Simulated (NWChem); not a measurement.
# CH$_{8}$GaP; SMILES of its parts P.[GaH2][CH3]

```xyz
11

Ga    -0.4529     0.6570     0.0000
H     -1.2741     0.6036     1.3628
H     -1.2757     0.6026    -1.3620
C      1.3799     1.4525    -0.0002
H      1.2833     2.5585     0.0215
H      1.9529     1.1887    -0.9118
H      1.9674     1.1556     0.8918
P      0.1461    -1.8392     0.0000
H      0.9100    -2.3975     1.0748
H      0.9114    -2.3982    -1.0735
H     -0.9061    -2.8087    -0.0005
```
Atoms are numbered in this order, from 1.

Computed with NWChem. Pople sets run with spherical d functions. Medium grid unless said otherwise, to which SCAN and Minnesota functionals are sensitive. Coordinates come from a PBE-D3(BJ)/def2-SVP optimisation. B3LYP is NWChem's, with the RPA form of VWN correlation.

Question: Order these by “dipole (D)”, lowest first: MPW1K/6-31G*; PW91/6-31G*; BLYP/6-31G*.

Answer: BLYP/6-31G* (3.67), PW91/6-31G* (3.73), MPW1K/6-31G* (3.81)
